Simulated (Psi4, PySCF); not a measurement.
C$_{3}$H$_{6}$BF$_{2}$N (SMILES CB(F)F.CC#N), singlet, geometry from GFN2-xTB, atoms displaced at random by about 0.08 Å a coordinate. Base run: R2SCAN/STO-3G, gradient (PySCF).

PySCF was given this input:
```python
from pyscf import gto, scf, dft

mol = gto.Mole()
mol.atom = '''
    B     0.65330372   -0.81192068   -0.40708965
    F     1.29359853   -0.05603420   -1.24122918
    F     1.18788699   -0.61814412    1.16725823
    C     0.34132948   -2.31737351   -0.63379532
    H    -0.29862751   -2.26607416   -1.48156731
    H    -0.48228588   -2.72423599    0.23158773
    H     1.03811476   -3.00193701   -0.74972173
    C    -1.63424780    2.47972792    0.65573719
    C    -1.14478165    1.32644666    0.33516960
    N    -0.55436763    0.25738367    0.16203563
    H    -2.80804763    2.44232615    0.34765315
    H    -1.36324926    3.20029531   -0.15193997
    H    -1.32880878    2.79905864    1.48431641
'''
mol.basis = 'sto-3g'
mol.verbose = 3
mol.build()

mf = dft.RKS(mol)
mf.xc = 'r2scan'
mf.kernel()
g = mf.nuc_grad_method()
grad = g.kernel()
```

Programs used: Psi4, PySCF; a row that names a program was run with it.

The coordinate followed is y of atom 6.

Each row names what was changed in the base input (with any setting that the change needs).

```tsv
change	dE/dx (Eh/bohr)	net force (Eh/bohr)
base	-0.026337	0.007150
finite difference step (bohr) = 0.01; conv_tol = 1e-11	-0.026337	-
conv_tol = 1e-6	-0.026329	0.007149
grids.level = 1; grid_response = off	-0.026340	0.011325
conv_tol = 1e-4	-0.026336	0.007147
grids.level = 0; grid_response = off	-0.026189	0.122475
grids.level = 0; grid_response = on	-0.027511	0.000000
density fitting = on; auxbasis_response = off	-0.026297	0.009973
code = psi4	-0.026325	0.006182
finite difference step (bohr) = 0.05; conv_tol = 1e-11	-0.026332	-
grids.level = 5; grid_response = off	-0.026340	0.001781
density fitting = on	-0.026327	0.007150
```

The net force is zero for an exact gradient.
